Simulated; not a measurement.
A set of 12 reactions (ligand exchange), with CCSD(T)/CBS values in kJ/mol:

```tsv
reaction	ΔE
`OB(O)[O][GeH3]` + `O[SiH](Cl)Cl` → `Cl[SiH](Cl)[O][GeH3]` + `OB(O)O`	-14.9
`C=CCN[SiH3]` + `[OH][Ga]([Cl])[Cl]` → `[SiH3][O][Ga]([Cl])[Cl]` + `C=CCN`	-46.4
`OP([SiH3])S` + `OB(Cl)Cl` → `[SiH3]OB(Cl)Cl` + `OPS`	-79.6
`B[Si](C)(C)C` + `NN` → `C[Si](C)(C)NN` + BH₃	-76.9
`CCOB(O)O` + `C[SeH]` → `C[Se]B(O)O` + `CCO`	70.3
`CB[SiH](O)Cl` + `N[SiH](O)Cl` → `O[Si@@H](Cl)N[Si@@H](O)Cl` + `BC`	-100.5
`[SiH3]BS[SiH3]` + `CC(=N)O` → `C/C(O)=N\[SiH3]` + `BS[SiH3]`	-54.8
`FBO[SiH2][SiH3]` + `BN[SiH2]Cl` → `BN([SiH2][SiH3])[SiH2]Cl` + `OBF`	39.7
`N[SiH2][CH2][GeH3]` + `BC(=C)O` → `BC(=C)[O][GeH3]` + `C[SiH2]N`	-23.3
`C[SiH2][SnH2][SH]` + `CNC` → `C[SiH2]N(C)C` + `[SH][SnH3]`	-12.7
`[NH2][Hf]([NH2])([OH])[OH]` + H–F → `[NH2][Hf]([NH2])([OH])[F]` + H₂O	-51.5
`[SiH3][SnH2][SH]` + H₂Se → `[SH][SnH2][SeH]` + SiH₄	-55.4
```

Isolated molecules relaxed with PBE0-D4/def2-TZVP; ΔE leaves out vibrations. CCSD(T)/CBS is the MP2 limit (def2-TZVPP, def2-QZVPP) plus CCSD(T) − MP2 in def2-TZVPP, frozen cores. This one scheme is used for every species. Functionals use def2-TZVPP. B3LYP here is the variant with VWN-RPA as its local correlation; programs differ in this. Elements past krypton have def2 core potentials. For Ga, Ge, Hf, Se, Sn outer-core shells are correlated without core-valence functions, which leaves a few kJ/mol of doubt a bond. Scalar relativity is left out up to krypton. Each species was taken in one conformer, which may not be the lowest.

Give the mean, mean absolute and largest difference (level minus CCSD(T)/CBS, kJ/mol) for: r2SCAN-D4, PBE0-D4, B3LYP-D4, ωB97M-V, B2PLYP, PBE, r2SCAN, PBE0, B3LYP, HF/def2-TZVPP, MP2/def2-TZVPP, SCS-MP2/def2-QZVPP, HF/CBS(def2), CCSD/CBS(def2). (Best estimate.)

Computed: 
| level | mean | mean absolute | largest |
| --- | --- | --- | --- |
| r2SCAN-D4 | 1.4 | 3.6 | -9.6 |
| PBE0-D4 | 4.6 | 6.6 | 18.2 |
| B3LYP-D4 | -0.7 | 3.1 | -6.9 |
| ωB97M-V | -1.1 | 3.6 | -7.4 |
| B2PLYP | -0.9 | 4.0 | 9.2 |
| PBE | 8.6 | 11.5 | 24.2 |
| r2SCAN | 1.8 | 4.1 | -10.2 |
| PBE0 | 6.0 | 7.5 | 16.4 |
| B3LYP | 1.8 | 5.4 | 16.0 |
| HF/def2-TZVPP | -6.0 | 13.8 | -26.2 |
| MP2/def2-TZVPP | -3.6 | 4.2 | -8.7 |
| SCS-MP2/def2-QZVPP | -4.2 | 4.9 | -10.1 |
| HF/CBS(def2) | -6.9 | 15.1 | -29.6 |
| CCSD/CBS(def2) | -0.3 | 1.6 | -4.5 |

The largest T1 diagnostic in the set is 0.015, for `[SiH3]BS[SiH3]` (customary mark 0.02).

CCSD(T)/CBS is a level of theory with its own doubt, and the functionals carry their triple-zeta basis error, so these figures describe this set and don't rank the functionals.

Wall times of runs on species here (2 to 18 atoms): PBE0-D4/def2-TZVPP single point (48 runs), 0.15 to 15 s each on 2 to 8 threads, plus one NVIDIA H100 GPU for 4 of the runs; B97M-V/def2-TZVPP single point (37 runs), 0.45 to 30 s each on 2 to 8 threads, plus one NVIDIA H100 GPU for one of the runs; MP2/def2-QZVPP single point (36 runs), 4.4 to 74 s each on 2 to 4 threads, plus one NVIDIA H100 GPU for 5 of the runs; PBE0-D4/def2-TZVP vibrational analysis (35 runs), 0.8 s to 6.5 min each on 2 to 4 threads, plus one NVIDIA H100 GPU for one of the runs. They ran on various AMD EPYC, Arm Neoverse and Intel Xeon processors (where recorded). Some hosts and some GPUs were shared with other jobs. The program was a development build.
